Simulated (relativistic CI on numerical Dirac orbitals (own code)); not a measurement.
## Sensitivity of the levels of Ds XVI to α and to the nuclear radius

Computed by Dirac-Coulomb-Breit CI, KLI orbitals optimised for each configuration, derivatives by finite differences, unscaled Slater integrals, QED left out (own radial code, finite nucleus).

Configuration list (outside the closed core [Xe] 4f14 5d10 6p6): 5f9 6s2, 5f11, 5f10 6s, 5f10 7s, 5f9 7s2. Levels of other configurations are missing.

With x = (α/α₀)² − 1 an excitation energy changes as ω = ω₀ + qx; K = 2q/ω₀ is the relative enhancement. Terms are leading LS components, so labels can repeat. The field-shift factor is F = δν/δ⟨r²⟩ for the transition from the lowest level.

Lowest level 5f9 6s2 6H°_15/2.

| Level | ω₀ (cm⁻¹) | q (cm⁻¹) | K | F (GHz/fm²) |
| --- | --- | --- | --- | --- |
| 5f9 6s2 4F°_9/2 | 14079.0 | -2334 | -0.332 | 1.64 |
| 5f9 6s2 4G°_11/2 | 17627.6 | 1395 | 0.158 | 3.86 |
| 5f9 6s2 4D°_3/2 | 25612.1 | -4138 | -0.323 | 3.03 |
| 5f9 6s2 6H°_13/2 | 36950.2 | 39510 | 2.14 | 23.9 |
| 5f9 6s2 2D°_5/2 | 40523.9 | 2294 | 0.113 | 8.52 |
| 5f9 6s2 2F°_7/2 | 42770.3 | 12390 | 0.579 | 12.9 |
| 5f9 6s2 6H°_15/2 | 45665.5 | 30590 | 1.34 | 21.7 |
| 5f9 6s2 6F°_11/2 | 46151.5 | 40030 | 1.73 | 25.8 |
| 5f9 6s2 6F°_9/2 | 49469.8 | 39920 | 1.61 | 26.3 |
| 5f9 6s2 4F°_7/2 | 49574.1 | 37020 | 1.49 | 25.1 |
| 5f9 6s2 4D°_1/2 | 56734.3 | 37000 | 1.3 | 26.5 |
| 5f9 6s2 6F°_5/2 | 57940.9 | 39440 | 1.36 | 27.7 |
| 5f9 6s2 4K°_17/2 | 58137.9 | 32580 | 1.12 | 25 |
| 5f9 6s2 4M°_21/2 | 61162.8 | 33900 | 1.11 | 26.2 |
| 5f9 6s2 4L°_19/2 | 61744.4 | 33170 | 1.07 | 25.9 |
| 5f9 6s2 6H°_5/2 | 67602.4 | 41410 | 1.23 | 30.3 |
| 5f9 6s2 4H°_13/2 | 67820.5 | 35980 | 1.06 | 28.1 |
| 5f9 6s2 2I°_11/2 | 70119.7 | 33870 | 0.966 | 27.7 |
| 5f9 6s2 2H°_9/2 | 70607.9 | 34390 | 0.974 | 27.9 |
| 5f9 6s2 4P°_3/2 | 72868.6 | 37440 | 1.03 | 29.6 |
| 5f9 6s2 6P°_7/2 | 74669.2 | 42280 | 1.13 | 31.8 |
| 5f9 6s2 2K°_15/2 | 76512.6 | 34420 | 0.9 | 29.2 |
| 5f9 6s2 2H°_9/2 | 78511.6 | 35090 | 0.894 | 29.9 |

At this charge energies of transitions that change n are usually good to better than 1 %, and those within a shell (Δn = 0) to a few per cent. Terms inside the open d or f shell come out 10 to 20 % too wide with unscaled integrals. Levels and lines within the n = 5 or 6 shells can be off by up to 10 % or somewhat more, and those that change n by about 2 %, since core polarisation is missing.
